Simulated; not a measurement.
Reactions of `C[Si](O)([SiH3])S`.

Isolated molecules relaxed with PBE0-D4/def2-TZVP; ΔE leaves out vibrations. CBS: MP2 limit from def2 TZ/QZ plus the TZ coupled-cluster correction, frozen cores. This one scheme is used for every species. One conformer a species, not always the lowest. Close contacts that the SMILES don't draw, and that count in the energies: S···Al 2.50 Å in `C[Si](O)([AlH2])S`.

(1) Order these by ΔE at CCSD(T)/CBS, lowest first. (An estimate is asked.)
A. `C[Si](O)([SiH3])S` → `C[Si]O` + `[SiH3]S`
B. `C[Si](O)([SiH3])S` + H–F → `O[Si](F)([SiH3])S` + CH₄
C. `C[Si](O)([SiH3])S` + H–F → `C[Si](F)([SiH3])S` + H₂O
D. `C[Si](O)([SiH3])S` + `[AlH3]` → `C[Si](O)([AlH2])S` + SiH₄
E. `C[Si](O)([SiH3])S` + HCl → `O[Si]([SiH3])(S)Cl` + CH₄

Largest T1 diagnostic: 0.014, for `C[Si]O`.

Results:

(1) B (-145.1 kJ/mol), E (-105.0 kJ/mol), C (-40.7 kJ/mol), D (-10.0 kJ/mol), A (+199.1 kJ/mol).

Wall times of runs on species here: PBE0-D4/def2-TZVP relaxation (13 runs), 0.65 to 53 s each. They ran on 2 to 4 threads of Arm Neoverse V1 or Arm Neoverse V2 (where recorded). Some shared hosts; development build.
